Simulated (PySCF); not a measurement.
# [Nd(CN)2]+ at several levels of theory

Computed with PySCF 2.14.0 (density fitting, no spin-orbit coupling) at the geometry relaxed with PBE0:

```xyz
5
[Nd(CN)2]+ (singlet in the valence; each metal's 4f electrons, 3 of them, lie in its core potential, out of spins and levels)
Nd    0.0000    0.0000   -0.6264
C     1.8973    0.0000    0.6861
N     2.8942    0.0000    1.2959
C    -1.8973    0.0000    0.6861
N    -2.8942    0.0000    1.2959
```

```json
{"level": "PBE0", "basis": "Nd lcecp-1-SVP with ECP49, C def2-SVP, N def2-SVP", "state": "singlet", "HOMO (eV)": "-14.05", "gap (eV)": "5.60", "charge on Nd1 (e)": "1.58", "population of f-type functions on Nd1 (polarisation alone where 4f lies in the core)": "0.04", "dipole about the centre of mass (D)": "8.31", "largest force component (eV/Å)": "0.02"}
{"level": "B3LYP", "basis": "the same", "state": "singlet", "HOMO (eV)": "-13.75", "gap (eV)": "4.96", "charge on Nd1 (e)": "1.51", "population of f-type functions on Nd1 (polarisation alone where 4f lies in the core)": "0.04", "dipole about the centre of mass (D)": "8.19", "largest force component (eV/Å)": "0.22"}
{"level": "PBE0", "basis": "Nd lcecp-1-TZVP with ECP49, C def2-TZVP, N def2-TZVP", "state": "singlet", "HOMO (eV)": "-14.03", "gap (eV)": "5.61", "charge on Nd1 (e)": "1.97", "population of f-type functions on Nd1 (polarisation alone where 4f lies in the core)": "0.03", "dipole about the centre of mass (D)": "8.46", "largest force component (eV/Å)": "0.77"}
```

In the lcecp rows the 4f levels are missing from HOMO and gap, and the state counts the valence alone.

Charges are Mulliken's, which hang on the basis. The relaxation used the grid (50, 194), these runs (75, 302) or, all-electron (x2c bases, spin-free X2C Hamiltonian), (99, 590).

Problem. What does BLYP with Nd lcecp-1-SVP with ECP49, C def2-SVP, N def2-SVP give here?

Solution. state singlet, HOMO (eV) -12.28, gap (eV) 3.10, charge on Nd1 (e) 1.38, population of f-type functions on Nd1 (polarisation alone where 4f lies in the core) 0.03, dipole about the centre of mass (D) 7.63, largest force component (eV/Å) 1.47. Time: 4.2 s on 2 threads of Intel(R) Xeon(R) Platinum 8375C CPU @ 2.90GHz (Ice Lake), on a shared host, from an already converged density.

In the first row's basis the gap widens with exact exchange: 3.1 eV for BLYP (none); 5.0 to 5.6 eV for B3LYP, PBE0 (a fixed share).

An lcecp potential fixes the number of 4f electrons, so in runs with it no electron can move into or out of that shell.
